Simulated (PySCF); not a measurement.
Members of one family of related compounds. Level of theory: TDDFT CAM-B3LYP/def2-SVPD, vertical, gas phase, core orbitals frozen in the response (PySCF 2.14.0, density-fitted response routines). Geometries: GFN2-xTB; one conformer of each isolated species. Triplets are in the Tamm–Dancoff approximation.

Question: Rank by computed lowest triplet energy, lowest first.
A. `O=C(O)[Si@@H]1CC[SiH2]O1`
B. `F[Si@H]1CC[SiH2]O1`
C. `C([Si@@H]1CC[SiH2]O1)C`
D. `C=N[Si@H]1CC[SiH2]O1`
E. `NC[Si@H]1CC[SiH2]O1`
F. `C#C[Si@H]1CC[SiH2]O1`

Answer: D (3.44 eV), A (4.26 eV), F (5.04 eV), E (5.53 eV), C (7.01 eV), B (7.14 eV).

```
                  SMILES  T1 (eV)  LUMO (eV)  α (au)  gap (eV)  S1 (eV)    S1 mainly
    C=N[Si@H]1CC[SiH2]O1     3.44       0.21    91.8      8.73     4.04    H→L (96%)
O=C(O)[Si@@H]1CC[SiH2]O1     4.26       0.21    90.3      9.42     4.91    H→L (86%)
    C#C[Si@H]1CC[SiH2]O1     5.04       0.69    92.5     10.00     5.99    H→L (48%)
     NC[Si@H]1CC[SiH2]O1     5.53       1.03    93.2      8.84     5.82    H→L (41%)
    CC[Si@@H]1CC[SiH2]O1     7.01       1.19    96.0     10.47     7.31  H-1→L (35%)
      F[Si@H]1CC[SiH2]O1     7.14       1.00    70.2     10.85     7.51    H→L (73%)
```

H and L stand for HOMO and LUMO.

- `C=N[Si@H]1CC[SiH2]O1`: Löwdin shares by element: HOMO nitrogen 56%, carbon 16% or more, silicon 10% or more, hydrogen 6% or more; LUMO carbon 41% or more, nitrogen 32%, hydrogen 14% or more.
- `O=C(O)[Si@@H]1CC[SiH2]O1`: Löwdin shares by element: HOMO oxygen 56% or more, carbon 13% or more, silicon 10% or more (atoms not listed hold the other 20%); LUMO oxygen 34% or more, carbon 31% or more, silicon 17% or more (atoms not listed hold the other 19%).
- `C#C[Si@H]1CC[SiH2]O1`: Löwdin shares by element: HOMO carbon 61% (atoms not listed hold the other 39%); LUMO carbon 40% or more, silicon 29% (atoms not listed hold the other 31%).
- `NC[Si@H]1CC[SiH2]O1`: Löwdin shares by element: HOMO nitrogen 49%, carbon 18% or more, silicon 10% or more, hydrogen 5% or more (atoms not listed hold the other 19%); LUMO silicon 36%, carbon 7% or more, oxygen 7% (atoms not listed hold the other 50%).
- `CC[Si@@H]1CC[SiH2]O1`: Löwdin shares by element: HOMO carbon 50% or more, silicon 15% or more (atoms not listed hold the other 34%); LUMO silicon 36%, carbon 15% or more (atoms not listed hold the other 50%).
- `F[Si@H]1CC[SiH2]O1`: Löwdin shares by element: HOMO carbon 45%, silicon 26% (atoms not listed hold the other 29%); LUMO silicon 44%, carbon 8% or more, hydrogen 8% or more (atoms not listed hold the other 40%).

Cost: 6 timed runs behind this (TDDFT CAM-B3LYP/def2-SVPD; inputs of 13 to 19 atoms) needed 53 s to 1.8 min of wall time each (median 82 s), on one thread of various Arm Neoverse and Intel Xeon processors. The hosts were shared with other jobs, which can slow a run.
